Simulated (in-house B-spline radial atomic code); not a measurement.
Whole-atom quantities along the 8-electron series, configuration [He] 2s2 2p4. Breit and QED terms are first order and not part of the total energy; the density at the nucleus is averaged over the nuclear charge. Computed with an all-electron radial atomic-structure program (B-spline basis): Dirac-Hartree-Fock, average of the configuration, finite nuclei.

| ion | Z | E/Z² (Eh) | Σ<r²> (bohr²) | n(0)/Z³ (bohr⁻³) | Lamb diamagnetic shielding (ppm) | repulsion over attraction | Breit energy (eV) | self-energy (eV) | vacuum polarisation (eV) | Dirac less non-relativistic energy (Eh) |
| --- | --- | --- | --- | --- | --- | --- | --- | --- | --- | --- |
| Pm53+ | 61 | -1.7411 | 0.05701 | 1.9989 | 4070.42 | 0.02516 | 154.63 | 178.13 | -27.114 | -305.14 |
| Sm54+ | 62 | -1.7456 | 0.05489 | 2.0551 | 4154.23 | 0.024729 | 162.88 | 188.82 | -29.161 | -327.2 |
| Eu55+ | 63 | -1.7502 | 0.052875 | 2.1226 | 4239.02 | 0.024311 | 171.45 | 200 | -31.343 | -350.52 |
| Gd56+ | 64 | -1.7548 | 0.050959 | 2.1914 | 4324.79 | 0.023904 | 180.33 | 211.69 | -33.662 | -375.14 |
| Tb57+ | 65 | -1.7595 | 0.049136 | 2.28 | 4411.65 | 0.023508 | 189.54 | 223.91 | -36.137 | -401.17 |
| Dy58+ | 66 | -1.7642 | 0.047399 | 2.3417 | 4499.43 | 0.023124 | 199.08 | 236.67 | -38.748 | -428.53 |
| Ho59+ | 67 | -1.769 | 0.045743 | 2.429 | 4588.41 | 0.02275 | 208.96 | 250.01 | -41.537 | -457.43 |
| Er60+ | 68 | ? | ? | ? | ? | ? | ? | ? | ? | ? |
| Tm61+ | 69 | -1.7786 | 0.042654 | 2.6086 | 4769.79 | 0.022031 | 229.78 | 278.48 | -47.64 | -519.9 |
| Yb62+ | 70 | -1.7835 | 0.041213 | 2.6936 | 4862.24 | 0.021685 | 240.74 | 293.66 | -50.967 | -553.57 |
| Lu63+ | 71 | -1.7885 | 0.039835 | 2.7866 | 4955.98 | 0.021348 | 252.07 | 309.5 | -54.502 | -589 |
| Hf64+ | 72 | ? | ? | ? | ? | ? | ? | ? | ? | ? |
| Ta65+ | 73 | -1.7986 | 0.037255 | 3.0111 | 5147.59 | 0.020698 | 275.91 | 343.3 | -62.26 | -665.45 |
| W66+ | 74 | -1.8038 | 0.036046 | 3.1277 | 5245.49 | 0.020385 | 288.44 | 361.3 | -66.495 | -706.59 |
| Re67+ | 75 | -1.809 | 0.034887 | 3.2527 | 5344.89 | 0.020078 | 301.38 | 380.09 | -70.992 | -749.78 |
| Os68+ | 76 | -1.8144 | 0.033776 | 3.3756 | 5445.78 | 0.019779 | 314.75 | 399.68 | -75.754 | -795.08 |
| Ir69+ | 77 | -1.8198 | 0.032709 | 3.5173 | 5548.35 | 0.019487 | 328.56 | 420.11 | -80.822 | -842.66 |
| Pt70+ | 78 | -1.8252 | 0.031685 | 3.6584 | 5652.54 | 0.0192 | 342.82 | 441.41 | -86.19 | -892.52 |
| Au71+ | 79 | -1.8308 | 0.030701 | 3.8107 | 5758.49 | 0.01892 | 357.54 | 463.63 | -91.891 | -944.81 |
| Hg72+ | 80 | -1.8365 | 0.029755 | 3.9662 | 5866.23 | 0.018646 | 372.74 | 486.8 | -97.933 | -999.59 |
| Tl73+ | 81 | -1.8423 | 0.028846 | 4.1351 | 5975.88 | 0.018377 | 388.43 | 510.97 | -104.35 | -1057.01 |
| Pb74+ | 82 | ? | ? | ? | ? | ? | ? | ? | ? | ? |
| Bi75+ | 83 | -1.8541 | 0.027128 | 4.4936 | 6201.11 | 0.017855 | 421.33 | 562.45 | -118.39 | -1180.1 |
| Po76+ | 84 | -1.8602 | 0.026316 | 4.6803 | 6316.84 | 0.017602 | 438.56 | 589.85 | -126.05 | -1245.98 |
| At77+ | 85 | -1.8664 | 0.025534 | 4.9038 | 6434.99 | 0.017353 | 456.35 | 618.4 | -134.23 | -1315.06 |
| Rn78+ | 86 | -1.8726 | 0.024781 | 5.0639 | 6554.88 | 0.017111 | 474.66 | 648.16 | -142.76 | -1386.95 |

(1) Fill in the row of Er60+.

(2) Fill in the row of Hf64+.

(3) Fill in the row of Pb74+.

(4) With what power of Z does the column «self-energy (eV)» change over this range?

Answers

(1) E/Z² (Eh): -1.7738; Σ<r²> (bohr²): 0.044163; n(0)/Z³ (bohr⁻³): 2.5113; Lamb diamagnetic shielding (ppm): 4678.48; repulsion over attraction: 0.022386; Breit energy (eV): 219.19; self-energy (eV): 263.94; vacuum polarisation (eV): -44.492; Dirac less non-relativistic energy (Eh): -487.84.

(2) E/Z² (Eh): -1.7935; Σ<r²> (bohr²): 0.038517; n(0)/Z³ (bohr⁻³): 2.8982; Lamb diamagnetic shielding (ppm): 5051.11; repulsion over attraction: 0.021019; Breit energy (eV): 263.79; self-energy (eV): 326.04; vacuum polarisation (eV): -58.267; Dirac less non-relativistic energy (Eh): -626.29.

(3) E/Z² (Eh): -1.8481; Σ<r²> (bohr²): 0.027971; n(0)/Z³ (bohr⁻³): 4.3087; Lamb diamagnetic shielding (ppm): 6087.47; repulsion over attraction: 0.018114; Breit energy (eV): 404.62; self-energy (eV): 536.17; vacuum polarisation (eV): -111.16; Dirac less non-relativistic energy (Eh): -1117.13.

(4) A fit of the logarithm of its size against log Z from Z = 61 to 86 has slope 3.76. One-loop self-energy scales as Z⁴F(Zα), where F varies slowly.

Time and hardware: 52 timed runs behind this took 0.02 to 1.1 s of wall time each (median 0.14 s), on one thread (processor not recorded).
